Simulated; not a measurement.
Species: Md III. Configuration: [Rn] 5f12.5 7p0.5 (fractional occupations, a model configuration). All-electron calculation, Dirac Kohn-Sham, BLYP, spin-unpolarised, spherical densities, point nucleus; open shells fill j = l - 1/2 first. Program: a radial shooting solver on a logarithmic mesh with Libxc functionals.

X-ray form factor f0, the Fourier transform of the density (f0(0) = 99):

sin(theta)/lambda (1/angstrom),f0 (electrons)
0.05,97.966
0.1,95.163
0.15,91.195
0.2,86.592
0.25,81.752
0.3,76.975
0.4,68.298
0.5,61.119
0.6,55.256
0.8,46.289
1,39.707
1.25,33.454
1.5,28.432
2,20.776

Run time: the calculation behind this took 0.25 s of wall time on one thread (processor not recorded).
